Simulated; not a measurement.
Reaction (formal loss of a carbene): `FC[SiH](F)[SiH3]` → `[CH]F` + `F[SiH2][SiH3]`

Gas-phase electronic energies from the program, PBE0-D4/def2-TZVP geometries. CCSD(T)/CBS adds triple-zeta CCSD(T) − MP2 to the extrapolated MP2 energy (def2 sets, frozen cores). This one scheme is used for every species. Functionals use def2-TZVPP. Each species was taken in one conformer, which may not be the lowest.

```json
{"level": "revPBE-D4", "ΔE (kcal/mol)": "92.7"}
{"level": "r2SCANh", "ΔE (kcal/mol)": "96.3"}
```

(1) What does CCSD(T)/CBS give? (An estimate is asked.)

(2) What do rigid-rotor, harmonic-oscillator terms from PBE0-D4/def2-TZVP frequencies (298.15 K, 1 bar) make of the CCSD(T)/CBS value? (Estimate.)

Largest T1 diagnostic among the species: 0.018.

Results:

(1) The program gave: +91.1 kcal/mol. The listed levels differ from it by 1.6, 5.2 kcal/mol.

(2) The calculation gave: ΔZPE = -6.0 kcal/mol, ΔH = +85.9 kcal/mol, ΔS = 158 J/(mol·K), ΔG = +74.6 kcal/mol. Modes under 50 cm⁻¹ make the entropy rough.

Leaving LDA and LC-ωPBE aside and taking each functional with its dispersion term where it has one, the values, not all of them listed here, spread over 8.3 kcal/mol, from BLYP-D4 to r2SCAN0-D4. LDA lies +12.7 kcal/mol from PBE without D4. In def2-TZVPP, CCSD(T) changes the Hartree–Fock value by +10.0 kcal/mol (the triples alone add +0.7 kcal/mol) and MP2 changes it by +16.5 kcal/mol.

CCSD(T)/CBS has its own doubt, a few kJ/mol and more with outer-core shells, so smaller differences from it don't rank the levels.

Wall-clock times of runs on species here (3 to 11 atoms): BLYP-D4/def2-TZVPP single point (3 runs), 0.61 to 2.1 s each; PBE0-D4/def2-TZVPP single point (3 runs), 0.71 to 3.2 s each; r2SCAN0-D4/def2-TZVPP single point (3 runs), 1.4 to 4.7 s each; PBE0-D4/def2-TZVP vibrational analysis (3 runs), 5.5 s to 2.6 min each. They ran on 2 to 4 threads of Intel Xeon at 2.8 GHz (where recorded). Some hosts were shared, and the program was a development build.
